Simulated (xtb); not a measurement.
The aim was a calculation of F2 (SMILES FF), singlet, geometry from GFN2-xTB, atoms displaced at random by about 0.06 Å a coordinate with GFN2-xTB run with xtb.

The xtb input:
```
$ xtb mol.xyz --gfn 2 --chrg 0 --uhf 0 --opt --iterations 3 --json

# file mol.xyz
2

F     -0.03779575    -0.06284078    -0.59921643
F      0.09574371    -0.10405183     0.74780603
```

It wrote (shortened):

```
          :  GBSA solvation                  false          :
          :  PC potential                    false          :
          :  electronic temp.          300.0000000     K    :
          :  accuracy                    1.0000000          :
          :  -> integral cutoff          0.2500000E+02      :
          :  -> integral neglect         0.1000000E-07      :
          :  -> SCF convergence          0.1000000E-05 Eh   :
          :  -> wf. convergence          0.1000000E-03 e    :
          :  Broyden damping             0.4000000          :
          :  net charge                          0          :
          :  unpaired electrons                  0          :
          ...................................................

 iter      E             dE          RMSdq      gap      omega  full diag
   1     -9.3190282 -0.931903E+01  0.603E+00    5.51       0.0  T
   2     -9.3192960 -0.267828E-03  0.354E+00    5.52       1.0  T
   3     -9.3194583 -0.162279E-03  0.215E-01    5.54       1.0  T

   *** convergence criteria cannot be satisfied within 3 iterations ***

         #    Occupation            Energy/Eh            Energy/eV
      -------------------------------------------------------------
         1        2.0000           -0.9098756             -24.7590
         2        2.0000           -0.8378853             -22.8000
         3        2.0000           -0.6397241             -17.4078
         4        2.0000           -0.6135479             -16.6955
         5        2.0000           -0.6135479             -16.6955
         6        2.0000           -0.5488466             -14.9349
         7        2.0000           -0.5488466             -14.9349 (HOMO)
         8                         -0.3450724              -9.3899 (LUMO)
ERROR STOP

Error termination. Backtrace:
      -------------------------------------------------------------
                  HL-Gap            0.2037742 Eh            5.5450 eV
             Fermi-level           -0.4469595 Eh          -12.1624 eV

########################################################################
[ERROR] Program stopped due to fatal error
-3- Single point calculation terminated
-2- xtb_calculator_singlepoint: Electronic structure method terminated
-1- scf: Self consistent charge iterator did not converge
########################################################################

abnormal termination of xtb
```

Question: What went wrong, and how is it mended?

Answer: --iterations 3 is too few SCF cycles. The run doesn't converge: `-1- scf: Self consistent charge iterator did not converge`. Mend: leave the default.
```diff
-$ xtb mol.xyz --gfn 2 --chrg 0 --uhf 0 --opt --iterations 3 --json
+$ xtb mol.xyz --gfn 2 --chrg 0 --uhf 0 --opt --json
```
The mended run converges to -9.31936 Eh.
